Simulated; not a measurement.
Program: an electronic-structure code.

The input (input.yaml):

```yaml
crystal:
  periodic: [false, false, false]
  atoms:
    - { symbol: Ge, position_ang: [-0.8793, -0.5876, -0.2814] }
    - { symbol: H, position_ang: [0.6213, -0.0931, 0.2571] }
    - { symbol: F, position_ang: [1.2919, -0.2269, -0.7316] }
    - { symbol: H, position_ang: [-1.0763, 1.0211, -0.4718] }
    - { symbol: H, position_ang: [0.0424, -0.1135, 1.2277] }
magnetization:
  spin_polarized: true
basis:
  gaussian: { orbitals: def2-SVP }
hamiltonian:
  xc: pbe0
md:
  timestep: 0.5
  n_steps: 25
  ensemble: nvt_langevin
  initial_velocities: maxwell_boltzmann
  seed: 278173
```

Run as:

```bash
$ dft run input.yaml --threads 1 --pin off --max-ram 2048MiB --backend cpu --events-out ev --progress --plain --runs-dir out
```

Task: Does this input run?

Result: The program refused the input.

```
Error: invalid value for `md.temperature`: is required — the nvt_* ensembles, npt_langevin and the maxwell_boltzmann velocity draw need a target temperature in K
```

Time and hardware: the PBE0/def2-SVP dynamics run behind this (5 atoms in its input) lasted 0.03 s of wall time on one thread of Intel Xeon Platinum 8259CL (Skylake/Cascade Lake). The host was shared, and the program was a development build.
